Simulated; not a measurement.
Reactions of `BC=C[SiH3]`.

Isolated molecules relaxed with PBE0-D4/def2-TZVP; ΔE leaves out vibrations. CBS: MP2 limit from def2 TZ/QZ plus the TZ coupled-cluster correction, frozen cores. Double bonds are as drawn, so ΔE can hold a change between cis and trans. Scalar relativity is left out up to krypton. Each species was taken in one conformer, which may not be the lowest.

Task: Order these by ΔE at CCSD(T)/CBS, lowest first. (Estimate.)
A. `B/C=C/[SiH3]` + `BO[SiH2]S` → `BO[SiH2]S[SiH3]` + `BC=C`
B. `B/C=C/[SiH3]` + `C[SiH](Cl)Cl` → `[SiH3]C[SiH](Cl)Cl` + `BC=C`
C. `B/C=C/[SiH3]` + `C=C([SiH3])S` → `BSC(=C)[SiH3]` + `C=C[SiH3]`
D. `B/C=C/[SiH3]` + `C[NH][ZnH]` → `B[N](C)[ZnH]` + `C=C[SiH3]`

Result: D (-142.9 kJ/mol), C (-87.5 kJ/mol), A (-67.6 kJ/mol), B (-7.4 kJ/mol).

Largest T1 diagnostic: 0.016, for `B[N](C)[ZnH]`.

Wall times of runs on species here: PBE0-D4/def2-TZVP vibrational analysis (8 runs), 58 s to 4 min each. They ran on 2 to 4 threads of various Arm Neoverse and Intel Xeon processors (where recorded). Some shared hosts; development build.
